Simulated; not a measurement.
Someone proposes this structure and relaxes it. Silacyclobutane, multiplicity 3.

```xyz
12

C      0.7443     0.2644     0.7772
C      0.8014    -0.7949    -0.3068
Si    -0.9915    -0.4605    -0.8562
C     -0.5571     1.0070     0.3359
H      1.6149     0.9343     0.7949
H      0.5920    -0.1611     1.7654
H      1.5747    -0.5852    -1.0351
H      1.0396    -1.7992     0.1043
H     -1.9862    -1.3930    -0.3198
H     -1.2261    -0.1508    -2.2363
H     -0.3455     1.9358    -0.1840
H     -1.2604     1.2031     1.1607
```
Charge 0, spin multiplicity 3.

Q: Where does a relaxation with r2SCAN/def2-TZVP, unrestricted take it?

A: After 26 energy evaluations the energy has fallen by 80.8 kcal/mol and it rearranges, SMILES [CH2]CC[SiH2]. Against the intended bonding: No longer counted as bonds: Si3–C4 (1.94 → 3.36 Å). The end point (C1): minimum.

Final geometry:
```xyz
12

C      0.4653     0.2217     0.8316
C      0.7384    -0.6633    -0.4006
Si    -0.8237    -1.3074    -1.2395
C     -0.2262     1.4945     0.5186
H      1.4342     0.4353     1.3197
H     -0.1064    -0.3426     1.5785
H      1.3257    -0.1022    -1.1363
H      1.3528    -1.5216    -0.1094
H     -1.7154    -1.9820    -0.2530
H     -1.5873    -0.2433    -1.9487
H     -0.0800     1.9786    -0.4403
H     -0.7772     2.0321     1.2797
```

At this level the state lies 57.3 kcal/mol above the end found at multiplicity 1. At the end point <S²> = 2.01. Bonds are judged by distance (1.2 times the sum of covalent radii, 1.32 for bridging hydrogen, 1.5 where pieces are held stiffly; atoms across a flat four-ring of two O, N, S or halogen bridges, and doubly bridged s-block atoms, are not joined).
